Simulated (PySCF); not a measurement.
C₂H₁₄Si₄, SMILES [SiH3]C[SiH2][SiH2]C[SiH3]. Atoms are numbered in the order given.

```xyz
20

Si     3.6703     1.1331    -0.3706
C      2.3799    -0.0053     0.3918
Si     0.6286     0.2305    -0.2764
Si    -0.8614    -1.2684     0.7499
C     -2.5599    -1.2774    -0.0763
Si    -3.3750     0.4130    -0.2158
H      3.7472     0.9093    -1.8472
H      3.3056     2.5628    -0.1279
H      5.0238     0.8835     0.2168
H      2.6844    -1.0529     0.2257
H      2.3651     0.1539     1.4838
H      0.1849     1.6411    -0.0366
H      0.6162     0.0065    -1.7590
H     -1.0050    -0.8868     2.1926
H     -0.2573    -2.6409     0.7112
H     -2.4536    -1.6970    -1.0914
H     -3.2238    -1.9565     0.4856
H     -3.4572     1.0672     1.1266
H     -4.7570     0.3002    -0.7760
H     -2.5679     1.2921    -1.1173
```

The structure is a stationary point at PBE0-D3(BJ)/def2-SVP. This is a generated structure with no PubChem entry under its InChIKey; it may be hypothetical. One conformer was computed; it need not be the lowest.

These are B3LYP/def2-TZVP (PySCF) values and carry that method's errors.

Atomic charges (e):

```tsv
atom	IAO	meta-Löwdin
Si1	0.66	0.52
C2	-0.82	-0.67
Si3	0.49	0.39
Si4	0.50	0.40
C5	-0.83	-0.67
Si6	0.65	0.51
H7	-0.13	-0.10
H8	-0.13	-0.10
H9	-0.13	-0.10
H10	0.16	0.13
H11	0.16	0.13
H12	-0.12	-0.10
H13	-0.13	-0.10
H14	-0.13	-0.10
H15	-0.12	-0.10
H16	0.16	0.13
H17	0.16	0.13
H18	-0.13	-0.10
H19	-0.13	-0.10
H20	-0.13	-0.10
```

Computed Mayer and Wiberg (Löwdin basis) orders of the bonds:
```
bond     Mayer  Wiberg
-------  -----  ------
Si1–C2    0.97    1.22
C2–Si3    0.97    1.19
Si3–Si4   0.94    1.07
Si4–C5    0.96    1.19
C5–Si6    0.97    1.22
Si1–H7    0.95    0.95
Si1–H8    0.95    0.95
Si1–H9    0.95    0.95
C2–H10    0.92    0.84
C2–H11    0.92    0.84
Si3–H12   0.94    0.91
Si3–H13   0.94    0.92
Si4–H14   0.94    0.92
Si4–H15   0.94    0.92
C5–H16    0.92    0.84
C5–H17    0.93    0.84
Si6–H18   0.95    0.95
Si6–H19   0.95    0.95
Si6–H20   0.95    0.95
```
